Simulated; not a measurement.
MnN tetracyanoporphyrin (C₂₄H₈MnN₉), 42 atoms. Hardware: 2 threads of AMD EPYC 7R13 on a shared host and a share (18 GiB) of an NVIDIA H100 80GB HBM3.

Correlated methods freeze 38 core orbitals; core or outer-core shells of Mn are correlated, in sets that lack core-valence functions. Single mean-field runs in def2-SVP are fitted with def2-universal-jkfit.

Q: How many basis functions does each of these runs have, and roughly what does it cost? PBE-D4/def2-SVP, charge 1 doublet at the geometry of the charge 0 singlet, energy, from earlier orbitals; LC-ωPBE (ω = 0.20 bohr⁻¹)/def2-SVP, charge -1 doublet at the geometry of the charge 0 singlet, energy, from earlier orbitals; PBE0-D4/def2-SVP, charge 0 singlet, energy, from earlier orbitals; r2SCAN-D4/def2-SVP, charge 0 triplet, energy, from earlier orbitals; LC-ωPBE (ω = 0.10 bohr⁻¹)/def2-SVP, charge 0 singlet, energy, from earlier orbitals; HSE06-D4/def2-SVP, charge 0 triplet, energy, from earlier orbitals; PBE-D4/def2-SVP, charge -1 doublet at the geometry of the charge 0 singlet, energy, from earlier orbitals; MP2/def2-SVP, charge 0 triplet, energy, from earlier orbitals; LC-ωPBE (ω = 0.30 bohr⁻¹)/def2-SVP, charge 1 doublet at the geometry of the charge 0 singlet, energy, from earlier orbitals; r2SCAN0-D4/def2-SVP, charge 0 triplet, energy, from earlier orbitals; RPA@PBE/def2-SVP, charge 0 triplet, energy, from earlier orbitals; r2SCAN-D4/def2-SVP, charge -1 doublet at the geometry of the charge 0 singlet, energy, from earlier orbitals.

A: Other jobs shared the machine, so times can vary by a factor of up to 3.

```tsv
run	functions	fitting or Cholesky vectors	wall time	peak host memory (GiB)
PBE0-D4/def2-SVP, charge 0 singlet, energy, from earlier orbitals	533	2901	3.9 s	1
LC-ωPBE (ω = 0.10 bohr⁻¹)/def2-SVP, charge 0 singlet, energy, from earlier orbitals	533	2901	4.8 s	1.1
PBE-D4/def2-SVP, charge -1 doublet at the geometry of the charge 0 singlet, energy, from earlier orbitals	533	2901	6 s	1.2
r2SCAN-D4/def2-SVP, charge 0 triplet, energy, from earlier orbitals	533	2901	7.5 s	1.5
r2SCAN-D4/def2-SVP, charge -1 doublet at the geometry of the charge 0 singlet, energy, from earlier orbitals	533	2901	9 s	1.5
LC-ωPBE (ω = 0.20 bohr⁻¹)/def2-SVP, charge -1 doublet at the geometry of the charge 0 singlet, energy, from earlier orbitals	533	2901	10 s	1.3
HSE06-D4/def2-SVP, charge 0 triplet, energy, from earlier orbitals	533	2901	10 s	1.2
PBE-D4/def2-SVP, charge 1 doublet at the geometry of the charge 0 singlet, energy, from earlier orbitals	533	2901	11 s	1.2
LC-ωPBE (ω = 0.30 bohr⁻¹)/def2-SVP, charge 1 doublet at the geometry of the charge 0 singlet, energy, from earlier orbitals	533	2901	11 s	1.2
RPA@PBE/def2-SVP, charge 0 triplet, energy, from earlier orbitals	533	5569	12 s	3.6
MP2/def2-SVP, charge 0 triplet, energy, from earlier orbitals	533	5569	12 s	1.4
r2SCAN0-D4/def2-SVP, charge 0 triplet, energy, from earlier orbitals	533	2901	13 s	1.5
```
